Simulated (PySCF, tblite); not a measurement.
Isomers of C7H9O (doublet state), one GFN2-xTB conformer each. Single-point energies are computed at B3LYP/pcH-1 (PySCF, gas phase, no added dispersion term), electronic only. GFN2-xTB treats the open shell by occupation alone, and not every SCF solution was tested for stability.

```
                       SMILES  GFN2-xTB relative energy (kcal/mol)
            CC1=CC(O)=C[CH]C1                                  0.0
               COC[C]1C=CC=C1                                 21.5
     [CH2][C@@H](C=C)/C=C\C=O                                 71.6
OC[C@]12C[C@@H]3[C]1[C@@H]3C2                                 67.5
```

Conformers: `[CH3:1][C:2]1=[CH:3][C:4]([OH:5])=[CH:6][CH:7][CH2:8]1` (doublet state) with C3–C4–O5–H 180°; `[CH3:1][O:2][CH2:3][C:4]1[CH:5]=[CH:6][CH:7]=[CH:8]1` (doublet state) with C1–O2–C3–C4 -71°, O2–C3–C4–C5 -22°; `[CH2:1][C@@H:2]([CH:3]=[CH2:4])/[CH:5]=[CH:6]\[CH:7]=[O:8]` (doublet state) with H–C1–C2–C3 -114° and 63°, C1–C2–C3–C4 19°, C1–C2–C5–C6 151°, C5–C6–C7–O8 173°; `[OH:1][CH2:2][C@:3]12[CH2:4][C@@H:5]3[C:6]1[C@@H:7]3[CH2:8]2` (doublet state) with H–O1–C2–C3 52°, O1–C2–C3–C4 53°.

Question: What does B3LYP/pcH-1 give for the same structures?

Answer: 
| SMILES | B3LYP/pcH-1 E (Eh) | B3LYP/pcH-1 (kcal/mol) | GFN2-xTB (kcal/mol) | point group |
| --- | --- | --- | --- | --- |
| CC1=CC(O)=C[CH]C1 | -347.36219 | 0.0 | 0.0 | Cs |
| COC[C]1C=CC=C1 | -347.32201 | 25.2 | 21.5 | C1 |
| [CH2][C@@H](C=C)/C=C\C=O | -347.28964 | 45.5 | 71.6 | C1 |
| OC[C@]12C[C@@H]3[C]1[C@@H]3C2 | -347.21711 | 91.0 | 67.5 | C1 |

Both levels put the same isomer lowest; measured from each level's own lowest isomer, the values differ by up to 26.1 kcal/mol ([CH2][C@@H](C=C)/C=C\C=O: 71.6 against 45.5). As drawn, the highest has a three-membered ring, a four-membered ring and a quaternary carbon, which the lowest lacks.

Question: What happens when harmonic zero-point energies from GFN2-xTB frequencies are added?

Answer: 
```json
{"SMILES": "CC1=CC(O)=C[CH]C1", "ZPE (kcal/mol)": "86.3", "electronic (kcal/mol)": "0.0", "with ZPE (kcal/mol)": "0.0"}
{"SMILES": "COC[C]1C=CC=C1", "ZPE (kcal/mol)": "85.5", "electronic (kcal/mol)": "25.2", "with ZPE (kcal/mol)": "24.3"}
{"SMILES": "[CH2][C@@H](C=C)/C=C\\C=O", "ZPE (kcal/mol)": "82.8", "electronic (kcal/mol)": "45.5", "with ZPE (kcal/mol)": "42.0"}
{"SMILES": "OC[C@]12C[C@@H]3[C]1[C@@H]3C2", "ZPE (kcal/mol)": "87.6", "electronic (kcal/mol)": "91.0", "with ZPE (kcal/mol)": "92.3"}
```

The zero-point energies span 4.8 kcal/mol. The order is unchanged.

Wall time of the runs with 17 atoms in the input: PySCF (4 runs), 75 to 91 s each. They ran on one thread of Arm Neoverse V1 or Arm Neoverse V2. The hosts were shared with other jobs, which can slow a run.
